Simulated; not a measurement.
Gas-phase electronic energies from the program, PBE0-D4/def2-TZVP geometries. CCSD(T)/CBS is the MP2 limit (def2-TZVPP, def2-QZVPP) plus CCSD(T) − MP2 in def2-TZVPP, frozen cores. Double bonds are as drawn, so ΔE can hold a change between cis and trans. Functionals use def2-TZVPP. One conformer a species, not always the lowest.

`C#C[SiH](OC)OC` + `F/C=C/Cl` → `CO[SiH](Cl)OC` + `C#C/C=C/F`  (formal exchange of groups at the Si–C bond)

`C#C[SiH](OC)OC`:

```xyz
15

C    -0.167    0.306    2.698
C     0.232   -0.003    1.602
Si    0.853   -0.463   -0.061
O     0.481    0.746   -1.090
C     0.653    2.124   -0.850
O     0.153   -1.830   -0.584
C    -1.241   -2.009   -0.719
H    -0.518    0.574    3.668
H     2.303   -0.730    0.002
H     0.131    2.674   -1.635
H     1.712    2.401   -0.877
H     0.237    2.416    0.120
H    -1.645   -1.364   -1.505
H    -1.423   -3.050   -0.988
H    -1.762   -1.792    0.220
```

`F/C=C/Cl`:

Cartesian coordinates in Å:
```
F -0.183 -1.692 0.633
C 0.331 -0.496 0.346
C -0.374 0.397 -0.323
Cl 0.268 1.939 -0.701
H 1.341 -0.356 0.709
H -1.383 0.208 -0.664
```

`CO[SiH](Cl)OC`:

```xyz
13

C     2.560   -0.455    0.490
O     1.194   -0.287    0.802
Si    0.048    0.180   -0.238
Cl    0.001   -1.078   -1.868
O    -1.343    0.095    0.581
C    -2.624    0.335    0.038
H     3.003    0.474    0.116
H     2.699   -1.240   -0.259
H     3.078   -0.744    1.404
H     0.298    1.532   -0.785
H    -3.350    0.253    0.847
H    -2.695    1.338   -0.395
H    -2.868   -0.402   -0.733
```

`C#C/C=C/F`:

```xyz
8

C    -1.794    0.847    0.814
C    -0.813    0.522    0.198
C     0.332    0.167   -0.550
C     1.143   -0.817   -0.177
F     2.216   -1.136   -0.894
H    -2.660    1.131    1.362
H     0.553    0.718   -1.459
H     1.022   -1.431    0.707
```

**Question.** Is it downhill or uphill in electronic energy at CCSD(T)/CBS, and by how much? (Estimate.)

**Answer.** The calculation gave: Downhill: ΔE = -30.9 kcal/mol.

**Question.** What do these levels give: PBE0-D4, ωB97X-V, MP2/def2-TZVPP, CCSD/def2-TZVPP, SCS-MP2/def2-QZVPP, MP2/CBS(def2)? (An estimate is asked.)

**Answer.** The calculation gave: PBE0-D4 -32.6, ωB97X-V -31.0, MP2/def2-TZVPP -31.7, CCSD/def2-TZVPP -30.5, SCS-MP2/def2-QZVPP -30.9, MP2/CBS(def2) -32.3 kcal/mol.

Largest T1 diagnostic among the species: 0.013.

In def2-TZVPP, CCSD(T) changes the Hartree–Fock value by +2.5 kcal/mol (the triples alone add +0.3 kcal/mol) and MP2 changes it by +1.0 kcal/mol.

Wall times of runs on species here (6 to 15 atoms): PBE0-D4/def2-TZVPP single point (4 runs), 1.7 to 14 s each on 2 threads, plus one NVIDIA H100 GPU for 2 of the runs; MP2/def2-QZVPP single point (4 runs), 6 to 25 s each on 2 threads, plus one NVIDIA H100 GPU for 2 of the runs; PBE0-D4/def2-TZVP relaxation (4 runs), 13 to 49 s each on 2 threads, plus one NVIDIA H100 GPU for 2 of the runs; PBE0-D4/def2-TZVP vibrational analysis (2 runs), 45 to 87 s each on 2 threads. They ran on AMD EPYC 7R13 or Arm Neoverse V2 (where recorded). Some hosts and some GPUs were shared, and the program was a development build.
